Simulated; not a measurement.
# Molecular dynamics of CH4AlNO

Input:

```yaml
crystal:
  periodic: [false, false, false]
  atoms:
    - { symbol: "N", position_ang: [-0.974754, 1.647361, -0.394632] }
    - { symbol: Al, position_ang: [-0.097093, 0.162196, -0.067842] }
    - { symbol: C, position_ang: [0.896066, -1.330215, 0.52684] }
    - { symbol: O, position_ang: [0.318422, -1.324222, -0.828943] }
    - { symbol: H, position_ang: [-1.455927, 1.856926, -1.262338] }
    - { symbol: H, position_ang: [-1.075156, 2.415048, 0.258735] }
    - { symbol: H, position_ang: [0.483006, -2.119283, 1.176067] }
    - { symbol: H, position_ang: [1.997536, -1.364912, 0.536313] }
basis:
  gaussian: { orbitals: def2-SVP }
hamiltonian:
  xc: pbe0
md:
  timestep: 3.0
  n_steps: 40
  ensemble: nvt_nose_hoover
  temperature: 700.0
  initial_velocities: maxwell_boltzmann
  seed: 606361
  nose_hoover: { tau: 50.0, chain_length: 3 }
```

Command:

```bash
$ dft run input.yaml --threads 1 --pin off --max-ram 2048MiB --backend cpu --events-out ev --progress --plain --runs-dir out
```

It starts from a relaxed structure.

Output, in part (step lines, the closing report, with atoms numbered from 0):

```
md step     0: t =     0.00 fs  T =   700.0 K  F+E_penalty+E_count = -11222.11571593 eV  E_kin = 0.542892 eV  conserved = -11221.57282393 eV  (25 SCF iters)
md step     1: t =     3.00 fs  T =   433.0 K  F+E_penalty+E_count = -11221.43429234 eV  E_kin = 0.335852 eV  conserved = -11221.09855612 eV  (29 SCF iters)
md step     2: t =     6.00 fs  T =   421.4 K  F+E_penalty+E_count = -11220.77180656 eV  E_kin = 0.326816 eV  conserved = -11220.44601974 eV  (29 SCF iters)
md step     3: t =     9.00 fs  T =  1829.9 K  F+E_penalty+E_count = -11220.47368263 eV  E_kin = 1.419203 eV  conserved = -11219.05826690 eV  (29 SCF iters)
md step     4: t =    12.00 fs  T = 56463.8 K  F+E_penalty+E_count = -11209.84463160 eV  E_kin = 43.791069 eV  conserved = -11162.42678017 eV  (33 SCF iters)
md step     5: t =    15.00 fs  T = 151886.8 K  F+E_penalty+E_count = -11209.16451845 eV  E_kin = 117.797317 eV  conserved = -11015.80417893 eV  (67 SCF iters)
md step     6: t =    18.00 fs  T = 69679.5 K  F+E_penalty+E_count = -11206.24889656 eV  E_kin = 54.040662 eV  conserved = -11012.60608303 eV  (56 SCF iters)
md step     7: t =    21.00 fs  T = 33361.9 K  F+E_penalty+E_count = -11206.53088225 eV  E_kin = 25.874163 eV  conserved = -11012.70798342 eV  (51 SCF iters)
md step     8: t =    24.00 fs  T = 19520.9 K  F+E_penalty+E_count = -11209.64715617 eV  E_kin = 15.139665 eV  conserved = -11013.20558905 eV  (58 SCF iters)
md step     9: t =    27.00 fs  T = 236196.3 K  F+E_penalty+E_count = -11184.25512429 eV  E_kin = 183.184388 eV  conserved = -10642.95261127 eV  (86 SCF iters)
md step    10: t =    30.00 fs  T = 373865.4 K  F+E_penalty+E_count = -11199.97168032 eV  E_kin = 289.955046 eV  conserved = -9879.16111366 eV  (205 SCF iters)
md step    11: t =    33.00 fs  T = 68213.9 K  F+E_penalty+E_count = -11202.03703010 eV  E_kin = 52.903974 eV  conserved = -9879.71463983 eV  (123 SCF iters)
md step    12: t =    36.00 fs  T = 20735.5 K  F+E_penalty+E_count = -11203.17252070 eV  E_kin = 16.081661 eV  conserved = -9879.77446369 eV  (52 SCF iters)
md step    13: t =    39.00 fs  T =  8433.8 K  F+E_penalty+E_count = -11203.71931119 eV  E_kin = 6.540925 eV  conserved = -9879.74198342 eV  (52 SCF iters)
md step    14: t =    42.00 fs  T =  4588.9 K  F+E_penalty+E_count = -11204.53323488 eV  E_kin = 3.559002 eV  conserved = -9879.68032337 eV  (131 SCF iters)
md step    15: t =    45.00 fs  T =  3894.0 K  F+E_penalty+E_count = -11206.24653644 eV  E_kin = 3.020055 eV  conserved = -9879.67866944 eV  (135 SCF iters)
md step    16: t =    48.00 fs  T =  2841.8 K  F+E_penalty+E_count = -11204.63857633 eV  E_kin = 2.204013 eV  conserved = -9877.29282435 eV  (55 SCF iters)
md step    17: t =    51.00 fs  T = 11413.8 K  F+E_penalty+E_count = -11203.39679811 eV  E_kin = 8.852115 eV  conserved = -9865.87034454 eV  (164 SCF iters)
md step    18: t =    54.00 fs  T =  4987.1 K  F+E_penalty+E_count = -11202.14938992 eV  E_kin = 3.867807 eV  conserved = -9865.97214354 eV  (64 SCF iters)
md step    19: t =    57.00 fs  T =  2599.2 K  F+E_penalty+E_count = -11202.00535397 eV  E_kin = 2.015830 eV  conserved = -9866.04938126 eV  (47 SCF iters)
md step    20: t =    60.00 fs  T =  1540.8 K  F+E_penalty+E_count = -11201.85912105 eV  E_kin = 1.194956 eV  conserved = -9865.88997186 eV  (46 SCF iters)
md step    21: t =    63.00 fs  T =  1015.2 K  F+E_penalty+E_count = -11201.79451793 eV  E_kin = 0.787334 eV  conserved = -9865.75331220 eV  (53 SCF iters)
md step    22: t =    66.00 fs  T =   823.8 K  F+E_penalty+E_count = -11202.02769835 eV  E_kin = 0.638877 eV  conserved = -9865.81103060 eV  (46 SCF iters)
md step    23: t =    69.00 fs  T =   595.2 K  F+E_penalty+E_count = -11201.74866957 eV  E_kin = 0.461620 eV  conserved = -9865.47694027 eV  (55 SCF iters)
md step    24: t =    72.00 fs  T =   746.7 K  F+E_penalty+E_count = -11201.43119233 eV  E_kin = 0.579134 eV  conserved = -9864.83072729 eV  (53 SCF iters)
md step    25: t =    75.00 fs  T =   600.9 K  F+E_penalty+E_count = -11201.52445708 eV  E_kin = 0.466045 eV  conserved = -9864.83994151 eV  (48 SCF iters)
md step    26: t =    78.00 fs  T =   677.1 K  F+E_penalty+E_count = -11202.37439477 eV  E_kin = 0.525133 eV  conserved = -9865.45081691 eV  (47 SCF iters)
md step    27: t =    81.00 fs  T =   697.6 K  F+E_penalty+E_count = -11201.98223350 eV  E_kin = 0.541059 eV  conserved = -9864.85840862 eV  (47 SCF iters)
md step    28: t =    84.00 fs  T =  1053.9 K  F+E_penalty+E_count = -11201.00079522 eV  E_kin = 0.817371 eV  conserved = -9863.37172787 eV  (54 SCF iters)
md step    29: t =    87.00 fs  T =   207.6 K  F+E_penalty+E_count = -11200.51223005 eV  E_kin = 0.161000 eV  conserved = -9863.38965970 eV  (50 SCF iters)
md step    30: t =    90.00 fs  T =  1461.8 K  F+E_penalty+E_count = -11201.72908929 eV  E_kin = 1.133694 eV  conserved = -9863.42390247 eV  (49 SCF iters)
md step    31: t =    93.00 fs  T =  3804.0 K  F+E_penalty+E_count = -11199.09648757 eV  E_kin = 2.950215 eV  conserved = -9858.32099510 eV  (56 SCF iters)
md step    32: t =    96.00 fs  T = 22811.7 K  F+E_penalty+E_count = -11197.35779996 eV  E_kin = 17.691822 eV  conserved = -9837.64578444 eV  (77 SCF iters)
md step    33: t =    99.00 fs  T = 12441.1 K  F+E_penalty+E_count = -11196.48253925 eV  E_kin = 9.648840 eV  conserved = -9837.98105632 eV  (71 SCF iters)
md step    34: t =   102.00 fs  T =  6930.9 K  F+E_penalty+E_count = -11196.44354370 eV  E_kin = 5.375320 eV  conserved = -9837.98081536 eV  (106 SCF iters)
md step    35: t =   105.00 fs  T =  4189.0 K  F+E_penalty+E_count = -11196.77339561 eV  E_kin = 3.248825 eV  conserved = -9838.00910469 eV  (101 SCF iters)
md step    36: t =   108.00 fs  T =  2743.4 K  F+E_penalty+E_count = -11197.10674930 eV  E_kin = 2.127701 eV  conserved = -9838.01465024 eV  (82 SCF iters)
md step    37: t =   111.00 fs  T =  1938.6 K  F+E_penalty+E_count = -11197.41183644 eV  E_kin = 1.503514 eV  conserved = -9838.01986414 eV  (73 SCF iters)
md step    38: t =   114.00 fs  T =  1440.2 K  F+E_penalty+E_count = -11197.66199636 eV  E_kin = 1.116931 eV  conserved = -9838.02942269 eV  (73 SCF iters)
md step    39: t =   117.00 fs  T =  1065.9 K  F+E_penalty+E_count = -11197.80382161 eV  E_kin = 0.826706 eV  conserved = -9838.02465459 eV  (89 SCF iters)
md step    40: t =   120.00 fs  T =   822.9 K  F+E_penalty+E_count = -11197.93729293 eV  E_kin = 0.638223 eV  conserved = -9838.02833884 eV  (423 SCF iters)
Total energy: -11197.93737299 eV, -411.5166082229 hartree
Atom 0 at    -0.049209    -0.140053    -1.533924 Å, force     0.147078     0.168801     0.107176 eV/Å
Atom 1 at    -0.240961     0.608370     0.083554 Å, force    -0.407401     1.188657     0.515216 eV/Å
Atom 2 at     0.560575    -1.459122     0.141343 Å, force     0.227470     0.552599     0.444290 eV/Å
Atom 3 at     0.370316    -1.870342    -0.901173 Å, force     0.045610    -1.911410    -1.064968 eV/Å
Atom 4 at   -14.499590    18.994851     3.528004 Å, force     0.005117    -0.002279     0.002794 eV/Å
Atom 5 at    -0.696109    12.883032    11.092499 Å, force    -0.005087     0.002207    -0.002828 eV/Å
Atom 6 at     3.415577    -8.760470     2.498306 Å, force     0.003431     0.017621    -0.002744 eV/Å
Atom 7 at     5.893267     0.769093     1.108790 Å, force    -0.016218    -0.016196     0.001064 eV/Å
Dipole moment:    -0.121764    -0.178727     0.176817 e Å
```

All steps were run. The conserved energy changed by up to 170000 meV per atom, so the integration failed: the time step of 3 fs is too long for the fastest motions that this run met, and the later frames carry no physical meaning.

Parted: N1–H5 1.01 → 24.51 Å, N1–H6 1.01 → 18.15 Å, Al2–O4 1.72 → 2.74 Å, C3–H7 1.10 → 8.19 Å, C3–H8 1.10 → 5.86 Å. It ends as CAlNO + H + H + H + H. Pairs count as bonded within 1.25 times the sum of covalent radii (0.12 Å more for H–H).

Last frame:

```xyz
8
Properties=species:S:1:pos:R:3
N -0.049 -0.140 -1.534
Al -0.241 0.608 0.084
C 0.561 -1.459 0.141
O 0.370 -1.870 -0.901
H -14.500 18.995 3.528
H -0.696 12.883 11.092
H 3.416 -8.761 2.498
H 5.893 0.769 1.109
```

Run time: 120 s on 1 thread of Arm Neoverse V2, on a shared host, peak memory 0.16 GiB.
